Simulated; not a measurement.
The numbers below are computed, except where a source is named.
Effect of the nuclear size on the berkelium ion Bk+, [Rn] 5f9 7s1. Level of theory: Dirac Kohn-Sham, LDA (Slater exchange, Perdew-Wang correlation), spin-unpolarised, spherical densities, finite nucleus; open shells are shared between the two j in proportion to 2j + 1; Fermi nuclear charge, rms radius 5.82 fm (a radial shooting solver on a logarithmic mesh with Libxc functionals). The rms radius is varied about that value; shifts are against it.

rms radius (fm)  total energy shift (eV)  density at nucleus (e/bohr^3)  1s1/2 shift (meV)  2s1/2 shift (meV)  5p1/2 shift (meV)  6s1/2 shift (meV)  6p1/2 shift (meV)  7s1/2 shift (meV)  7p1/2 (empty) shift (meV)
5.0826                              -139                      1.026e+07             -53000              -9440              -12.2              -31.9             -0.982              -2.95                      0.463
5.3384                             -91.3                      9.942e+06             -34800              -6190              -8.05              -20.9             -0.647              -1.94                      0.304
5.8153                                 0                      9.411e+06              0.000              0.000              0.000              0.000              0.000              0.000                      0.000
6.2166                              79.0                      9.016e+06              30100               5350               6.99               18.1              0.565               1.67                     -0.262
7.1935                               279                      8.206e+06             106000              18900               24.8               63.7               2.01               5.90                     -0.923

Slopes of the eigenvalues against <r^2> in GHz/fm^2, as finite differences over the two radii next to the reference (eigenvalue slopes, not the field-shift constants of lines): 1s1/2 1550000, 2s1/2 275000, 5p1/2 358, 6s1/2 929, 6p1/2 28.9, 7s1/2 86.0, 7p1/2 (empty) -13.5.

Timing: 5 timed runs behind this took 0.22 to 0.26 s of wall time each (median 0.24 s), on one thread (processor not recorded).
